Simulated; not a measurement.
Series: hydrosilsesquioxane cages (HSiO1.5)n. Isolated molecules, 0 K electronic values unless said otherwise. Each species was relaxed from one start; no search for lower structures was made at this level.

All values below come from PBE-D3(BJ)/def2-SVP. All candidates: neutral, multiplicity 1.

```yaml
HOMO: -7.30 eV
LUMO: -0.18 eV
HOMO–LUMO gap: 7.12 eV
```

Name which member has these values.
(A) (HSiO1.5)20 cage, dodecahedron
(B) (HSiO1.5)4 cage, tetrahedron
(C) (HSiO1.5)8 cage, 4-membered prism
(D) (HSiO1.5)12 cage, 6-membered prism

D, (HSiO1.5)12 cage, 6-membered prism. The others give (HSiO1.5)8 cage, 4-membered prism: -7.20 eV, -0.38 eV, 6.83 eV; (HSiO1.5)4 cage, tetrahedron: -7.65 eV, -0.21 eV, 7.44 eV; (HSiO1.5)20 cage, dodecahedron: -7.43 eV, -0.13 eV, 7.29 eV
